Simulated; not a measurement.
The numbers below are computed, except where a source is named.
Task: All-electron atom: Fm2+ in [Rn] 5f12. Code: a radial shooting solver on a logarithmic mesh with Libxc functionals. Model: scalar-relativistic Kohn-Sham, Slater X-alpha with alpha = 1.002, spin-polarised, spherical densities, point nucleus; open shells are filled with parallel spins first (spin-orbit coupling, left out, can overturn this in heavy ions). Some entries of the table are withheld. Estimate them.

| orbital | occ. | eigenvalue (eV) | <r^2> (bohr^2) |
|---|---|---|---|
| 1s down | 1 | -143520.4 | 0.0002033 |
| 1s up | 1 | -143520.4 | 0.0002033 |
| 2s up | 1 | -27839.08 | 0.002999 |
| 2s down | 1 | -27839.05 | 0.002999 |
| 2p up | 3 | -22345.72 | 0.002828 |
| 2p down | 3 | -22345.69 | 0.002828 |
| 3s up | 1 | -7250.339 | 0.01923 |
| 3s down | 1 | -7249.876 | 0.01923 |
| 3p up | 3 | -5753.836 | 0.02143 |
| 3p down | 3 | -5753.349 | 0.02143 |
| 3d up | 5 | -4634.581 | 0.01797 |
| 3d down | 5 | -4634.183 | 0.01797 |
| 4s up | 1 | -1957.414 | 0.08690 |
| 4s down | 1 | -1957.076 | 0.08690 |
| 4p up | 3 | -1469.298 | 0.1041 |
| 4p down | 3 | -1468.980 | 0.1040 |
| 4d up | 5 | -1041.244 | 0.1121 |
| 4d down | 5 | -1040.890 | 0.1120 |
| 4f up | 7 | -608.3645 | 0.1053 |
| 4f down | 7 | -607.8755 | 0.1052 |
| 5s up | 1 | -466.5482 | 0.3529 |
| 5s down | 1 | -465.0498 | 0.3522 |
| 5p up | 3 | -309.5264 | 0.4565 |
| 5p down | 3 | -307.6922 | 0.4556 |
| 5d up | 5 | -162.1318 | 0.6121 |
| 5d down | 5 | -160.0741 | 0.6114 |
| 6s up | 1 | -81.8313 | 1.683 |
| 6s down | 1 | -80.0968 | 1.700 |
| 6p up | 3 | (1) | 2.674 |
| 6p down | 3 | (2) | 2.725 |
| 5f up | 7 | -27.3852 | 1.310 |
| 5f down | 5 | -25.4329 | 1.350 |

Result: 
(1) 6p up eigenvalue (eV): -44.9499
(2) 6p down eigenvalue (eV): -43.7478

Cost: the run behind this took 0.47 s of wall time on one thread (processor not recorded).
